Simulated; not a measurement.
Consider the formal hydrolysis of a C–O bond: `O=COC[SiH2]S` + H₂O → `OC[SiH2]S` + `O=CO`.

Gas-phase electronic energies from the program, PBE0-D4/def2-TZVP geometries. CBS: MP2 limit from def2 TZ/QZ plus the TZ coupled-cluster correction, frozen cores. This one scheme is used for every species. DFT in def2-TZVPP. One conformer a species, not always the lowest.

`O=COC[SiH2]S`:

Z-matrix (Å, degrees):
```
C
Si 1 1.892
O 1 1.438 2 111.1
H 1 1.093 2 110.5 3 122.3
H 1 1.091 2 110.4 3 -117.3
S 2 2.140 1 105.6 3 -169.6
H 2 1.483 1 109.3 3 -47.7
H 2 1.485 1 110.6 3 72.5
C 3 1.332 1 116.1 2 91.0
H 6 1.342 2 94.0 1 -147.0
O 9 1.196 3 126.0 1 0.2
H 9 1.099 3 108.9 1 179.9
```

H₂O:

Z-matrix (Å, degrees):
```
O
H 1 0.960
H 1 0.960 2 105.1
```

`OC[SiH2]S`:

```xyz
10

O     0.064    0.071    1.601
C     0.660   -0.532    0.462
Si   -0.473   -0.192   -1.007
S    -0.718    1.913   -1.253
H     0.645   -0.046    2.356
H     1.654   -0.115    0.251
H     0.774   -1.618    0.588
H    -1.773   -0.878   -0.792
H     0.152   -0.691   -2.259
H    -0.986    2.087    0.054
```

`O=CO`:

```xyz
5

O     0.310   -1.233    0.410
C     0.206   -0.251   -0.262
O    -0.392    0.881    0.117
H     0.589   -0.144   -1.287
H    -0.714    0.747    1.021
```

```tsv
level	ΔE (kJ/mol)
ωB97M-V	3.9
PBE0	1.1
HF/def2-TZVPP	-3.0
SCS-MP2/def2-TZVPP	7.3
```

(1) What does CCSD(T)/CBS give? (Best estimate.)

Largest T1 diagnostic among the species: 0.016.

Results:

(1) The program gave: +11.4 kJ/mol. The listed levels differ from it by -7.5, -10.3, -14.4, -4.1 kJ/mol.

The D4 term adds +5.5 kJ/mol with B3LYP and +3.3 kJ/mol with PBE0; it sums over pairs of atoms, weighted by their polarisabilities, and B3LYP, whose exchange is more repulsive, gets the larger term. In def2-TZVPP, CCSD(T) changes the Hartree–Fock value by +11.5 kJ/mol (the triples alone add +2.5 kJ/mol) and MP2 changes it by +12.8 kJ/mol.

B3LYP here is the variant with VWN-RPA as its local correlation; programs differ in this.

CCSD(T)/CBS has its own doubt, a few kJ/mol and more with outer-core shells, so smaller differences from it don't rank the levels.

Wall times of runs on species here (3 to 12 atoms): PBE0-D4/def2-TZVPP single point (4 runs), 0.2 to 2.7 s each on 2 to 4 threads, plus one NVIDIA H100 GPU for one of the runs; wB97M-V/def2-TZVPP single point (4 runs), 0.55 to 8.5 s each on 2 to 4 threads, plus one NVIDIA H100 GPU for one of the runs; CCSD(T)/def2-TZVPP single point (4 runs), 0.3 to 62 s each on 2 to 4 threads, plus one NVIDIA H100 GPU for one of the runs; PBE0-D4/def2-TZVP vibrational analysis (3 runs), 0.8 to 94 s each on 2 to 4 threads. They ran on AMD EPYC or AMD EPYC 7R13 (where recorded). Some hosts and some GPUs were shared with other jobs. The program was a development build.
